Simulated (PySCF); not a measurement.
[Hg(Cp)]+: from a saddle point downhill

PySCF 2.14.0, RKS PBE0, Hg def2-SVP with ECP60, C def2-SVP, H def2-SVP; non-relativistic Hamiltonian with scalar-relativistic core potentials where named; density fitting; no spin-orbit coupling. Relaxed within the symmetry of its start, the geometry (C5v) is

```xyz
11

Hg    0.0000    0.0000   -0.5101
C     1.2269    0.0000    1.5791
C     0.3791    1.1669    1.5791
C    -0.9926    0.7212    1.5791
C    -0.9926   -0.7212    1.5791
C     0.3791   -1.1669    1.5791
H     2.3155    0.0000    1.6432
H     0.7155    2.2022    1.6432
H    -1.8733    1.3610    1.6432
H    -1.8733   -1.3610    1.6432
H     0.7155   -2.2022    1.6432
```

and its lowest harmonic modes are -660, -660, 293, 607, 607, 710 cm⁻¹ (negative: unstable). It was moved along the lowest mode and relaxed again.

Task: Where does it end, and how much lower?

Result: In Cs, 2.305 eV lower, after 24 steps:
```xyz
11

Hg   -1.0393   -0.6767   -1.0329
C     1.2987    0.0819    1.8636
C     0.3879    1.2536    1.9111
C    -0.8474    0.8829    1.4999
C    -0.7755   -0.5627    1.2199
C     0.6176   -1.0017    1.4230
H     2.3412    0.0989    2.1861
H     0.6751    2.2425    2.2731
H    -1.7555    1.4841    1.4749
H    -1.6202   -1.2290    1.4509
H     0.9731   -2.0276    1.3317
```

Task: How do the contacts change?

Result: 
| contact | saddle (Å) | end (Å) |
| --- | --- | --- |
| Hg1–C6 (Cp) | 2.423 | 2.980 |
| Hg1–C5 (Cp) | 2.423 | 2.271 |


No frequency check is given for the end, and other unstable modes may remain.

State: singlet.

Run times: 4 timed runs behind this (inputs of 11 atoms) needed 28 s to 2.6 min of wall time each, on 2 threads of Arm Neoverse V2. The hosts were shared with other jobs, which can slow a run.
